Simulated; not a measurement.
nido-7,8,9-C3B8H12 (C₃H₁₂B₈). The state is a singlet with charge 0. Geometry PBE-D4/def2-SVP; atoms count from 1.

Cartesian coordinates in Å:
```
C 0.4661 0.5038 1.4347
C -1.2770 0.8367 -0.4459
B 1.0980 -0.3803 -1.0850
B 0.2046 1.1637 -1.2055
B 1.4027 0.9349 0.0871
B -0.0045 -1.5652 -0.2728
C -0.2115 1.4498 0.4526
B 1.2921 -0.7394 0.6357
B -1.5677 -0.7214 0.0572
B -0.3241 -0.9589 1.3990
B -0.6338 -0.3716 -1.4423
H 0.8484 0.9303 2.3714
H -2.0866 1.4908 -0.7953
H 1.9201 -0.7092 -1.9051
H 0.2990 2.0570 -2.0071
H 2.3524 1.6649 0.2083
H 0.0579 -2.7416 -0.5388
H -0.3409 2.4972 0.7579
H 2.2266 -1.2755 1.1772
H -2.6296 -1.2767 -0.1005
H -0.3626 -1.7096 2.3454
H -1.1728 -0.6263 -2.4905
H -1.5567 -0.4535 1.3627
```

Question: Estimate the Mulliken populations from the PBE0/def2-TZVP orbitals of the program.

Answer: 
```json
{"atom": "C1", "charge (e)": "-0.10"}
{"atom": "C2", "charge (e)": "-0.10"}
{"atom": "B3", "charge (e)": "-0.19"}
{"atom": "B4", "charge (e)": "0.01"}
{"atom": "B5", "charge (e)": "0.01"}
{"atom": "B6", "charge (e)": "-0.07"}
{"atom": "C7", "charge (e)": "-0.16"}
{"atom": "B8", "charge (e)": "0.00"}
{"atom": "B9", "charge (e)": "-0.18"}
{"atom": "B10", "charge (e)": "-0.18"}
{"atom": "B11", "charge (e)": "0.00"}
{"atom": "H12", "charge (e)": "0.15"}
{"atom": "H13", "charge (e)": "0.15"}
{"atom": "H14", "charge (e)": "0.03"}
{"atom": "H15", "charge (e)": "0.05"}
{"atom": "H16", "charge (e)": "0.05"}
{"atom": "H17", "charge (e)": "0.02"}
{"atom": "H18", "charge (e)": "0.17"}
{"atom": "H19", "charge (e)": "0.04"}
{"atom": "H20", "charge (e)": "0.04"}
{"atom": "H21", "charge (e)": "0.04"}
{"atom": "H22", "charge (e)": "0.04"}
{"atom": "H23", "charge (e)": "0.19"}
```
Mulliken values and Mayer orders depend strongly on the basis.

Question: And the Mayer bond orders between bonded heavy atoms (over 0.3)?

Answer: C1–B5 0.54 (1.70 Å); C1–C7 0.99 (1.52 Å); C1–B8 0.58 (1.69 Å); C1–B10 0.74 (1.66 Å); C2–B4 0.54 (1.70 Å); C2–C7 0.99 (1.52 Å); C2–B9 0.74 (1.66 Å); C2–B11 0.58 (1.69 Å); B3–B4 0.57 (1.79 Å); B3–B5 0.57 (1.79 Å); B3–B6 0.58 (1.81 Å); B3–B8 0.59 (1.77 Å); B3–B11 0.59 (1.77 Å); B4–B5 0.51 (1.78 Å); B4–C7 0.49 (1.73 Å); B4–B11 0.49 (1.77 Å); B5–C7 0.49 (1.73 Å); B5–B8 0.49 (1.77 Å); B6–B8 0.57 (1.79 Å); B6–B9 0.52 (1.81 Å); B6–B10 0.52 (1.81 Å); B6–B11 0.57 (1.79 Å); B8–B10 0.48 (1.80 Å); B9–B10 0.50 (1.84 Å); B9–B11 0.48 (1.80 Å).
